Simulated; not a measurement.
Ta(CH2)Cl3 (CH₂Cl₃Ta). Total charge 0; singlet. Geometry r2SCAN-D4/def2-SVP; atoms count from 1.

```tsv
atom	x (Å)	y (Å)	z (Å)
Ta1	-0.257	-0.489	0.470
C2	0.453	0.891	-0.643
H3	1.506	0.912	-0.969
H4	-0.172	1.689	-1.078
Cl5	-2.109	0.410	1.479
Cl6	1.505	-1.251	1.725
Cl7	-0.925	-2.162	-0.984
```

In the def2 sets Ta takes a core potential; there is no spin–orbit coupling. The restricted singlet is unstable towards broken spin symmetry in Hartree–Fock (as tested in another run); at PBE0-D4/def2-TZVP this wasn't settled.

(1) Estimate the Mulliken populations from the PBE0/def2-TZVP orbitals of the program.

(2) And the Mayer bond orders between heavy atoms (over 0.3)?

Results:

(1) 
```tsv
atom	charge (e)	d electrons
Ta1	1.02	2.95
C2	-0.48	–
H3	0.18	–
H4	0.18	–
Cl5	-0.29	–
Cl6	-0.29	–
Cl7	-0.31	–
```
Mulliken values depend strongly on the basis.

(2) Ta1–C2 1.93 (1.91 Å); Ta1–Cl5 1.18 (2.29 Å); Ta1–Cl6 1.18 (2.29 Å); Ta1–Cl7 1.13 (2.32 Å).
